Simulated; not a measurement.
Q: Np+, configuration [Rn] 5f4 6d1 7s1 (the NIST ground configuration). All-electron calculation, scalar-relativistic Kohn-Sham, PBE, spin-polarised, spherical densities, finite nucleus; open shells are filled with parallel spins first (spin-orbit coupling, left out, can overturn this in heavy ions); Fermi nuclear charge, rms radius 5.7436 fm. Program: a radial shooting solver on a logarithmic mesh with Libxc functionals. Some entries of the table are withheld. Estimate them.

orbital,occ.,eigenvalue (eV),r(max) (bohr),<r^2> (bohr^2)
1s up,1,-119030.6,0.007973,0.0002540
1s down,1,-119030.6,0.007973,0.0002540
2s up,1,-22356.64,0.04752,0.003789
2s down,1,-22356.62,0.04752,0.003789
2p up,3,-18518.72,0.04071,0.003405
2p down,3,-18518.70,0.04071,0.003405
3s up,1,-5670.823,0.1346,0.02426
3s down,1,-5670.440,0.1346,0.02426
3p up,3,-4607.613,0.1375,0.02611
3p down,3,-4607.214,0.1375,0.02611
3d up,5,-3697.074,0.1125,0.02176
3d down,5,-3696.759,0.1125,0.02176
4s up,1,-1459.827,0.2994,0.1117
4s down,1,-1459.565,0.2995,0.1118
4p up,3,-1112.423,0.3205,0.1307
4p down,3,-1112.204,0.3205,0.1307
4d up,5,-766.9942,0.3234,0.1425
4d down,5,-766.7535,0.3235,0.1425
4f up,7,-402.8684,0.2804,0.1411
4f down,7,-402.4901,0.2805,0.1410
5s up,1,-331.8634,0.6210,0.4773
5s down,1,-330.5741,0.6204,0.4756
5p up,3,-224.0418,0.6905,0.6080
5p down,3,-222.3251,0.6895,0.6052
5d up,5,-111.5463,0.7796,0.8447
5d down,5,-109.3723,0.7775,0.8401
6s up,1,-56.8986,1.317,2.302
6s down,1,-54.3989,1.319,2.316
6p up,3,-30.9463,1.575,3.541
6p down,3,-28.7159,1.580,3.577
5f up,4,-11.2949,1.020,2.394
7s up,1,-9.9664,(1),(2)
5f down,0,-8.8306,1.016,2.473
6d up,1,(3),2.293,9.548
7s down,0,-8.2550,(4),(5)
6d down,0,(6),2.311,9.907

A: 
(1) 7s up r(max) (bohr): 3.236
(2) 7s up <r^2> (bohr^2): 14.83
(3) 6d up eigenvalue (eV): -8.5232
(4) 7s down r(max) (bohr): 3.280
(5) 7s down <r^2> (bohr^2): 15.12
(6) 6d down eigenvalue (eV): -6.6818

Cost: the run behind this took 0.47 s (wall time) on one thread (processor not recorded).
